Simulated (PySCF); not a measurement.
# Molecular orbitals of CmS

r²SCAN at R = 2.334 Å; PySCF, spin-free X2C with a Gaussian nucleus, basis sets Cm ANO-RCC-VDZP, S ANO-RCC-VDZP. State: nonet, about 7.1 electrons in the 5f shell (Mulliken). Only the outer orbitals are listed, counted within each symmetry.

```tsv
spin	orbital	occ.	ε (eV)	on Cm (%)	main shells (%)
α	21σ	1	-5.92	44	54 S p, 28 Cm s
α	12π	1	-5.40	30	70 S p, 24 Cm d
α	12π	1	-5.40	30	70 S p, 24 Cm d
α	22σ	1	-4.47	90	56 Cm s, 30 Cm d, 9 S p
α	6δ	0	-2.53	100	100 Cm d
α	6δ	0	-2.53	100	100 Cm d
α	13π	0	-1.82	91	46 Cm d, 45 Cm p, 8 S p
β	20σ	1	-5.73	23	75 S p, 9 Cm d
β	11π	1	-5.52	18	82 S p, 12 Cm d
β	11π	1	-5.52	18	82 S p, 12 Cm d
β	21σ	0	-2.59	100	61 Cm s, 36 Cm f
β	2φ	0	-2.56	100	100 Cm f
β	2φ	0	-2.56	100	100 Cm f
```

**Question.** Which are the highest filled and the lowest empty level, where do they sit, and how wide is the gap?

**Answer.** Highest filled α 22σ at -4.47 eV (in %: 56 Cm s, 30 Cm d, 9 S p); lowest empty β 21σ at -2.59 eV (in %: 61 Cm s, 36 Cm f); the gap at r²SCAN is 1.88 eV.

```
bond order (Mayer)                              : 2.27
⟨S²⟩                                            : 20.041
charge on Cm (Mulliken, basis-dependent)        : 0.56
charge on Cm (Löwdin, basis-dependent)          : 0.15
dipole moment (positive dipole means Cm(−)S(+)) : -6.61 D
```

These are scalar-relativistic numbers at best; spin–orbit coupling would shift them, the dissociation energy most. With d or f electrons several states lie close, and the lowest PBE0 determinant need not be the measured ground state.
